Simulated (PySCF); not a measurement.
## Radial density of Sg⁶⁰⁺ (seaborgium, charge +60)

UHF, [Kr] 4d10, closed-shell 1S. All numbers are calculated (PySCF 2.14, the spin-free X2C one-electron Hamiltonian (Gaussian nucleus), in an uncontracted even-tempered set (18 s from 9.5 bohr⁻², ratio 2.5; 14 p from 12 bohr⁻², ratio 2.5; 8 d from 12 bohr⁻², ratio 2.5; 4 f from 59 bohr⁻², ratio 2.7; 3 g from 88 bohr⁻², ratio 2.7)).

```json
{"r (bohr)": "0.0110", "4πr²ρ (e/bohr)": "142.9"}
{"r (bohr)": "0.0186", "4πr²ρ (e/bohr)": "156.9"}
{"r (bohr)": "0.0312", "4πr²ρ (e/bohr)": "217.9"}
{"r (bohr)": "0.0525", "4πr²ρ (e/bohr)": "176.8"}
{"r (bohr)": "0.0884", "4πr²ρ (e/bohr)": "203.8"}
{"r (bohr)": "0.149", "4πr²ρ (e/bohr)": "109.3"}
{"r (bohr)": "0.250", "4πr²ρ (e/bohr)": "102.3"}
{"r (bohr)": "0.421", "4πr²ρ (e/bohr)": "14.06"}
{"r (bohr)": "0.707", "4πr²ρ (e/bohr)": "0.05136"}
```

Densities and radii are taken from the X2C orbitals without a picture-change correction, which distorts them close to the nucleus.

Spin-orbit coupling, which splits the p, d and f shells strongly at this Z, is absent.
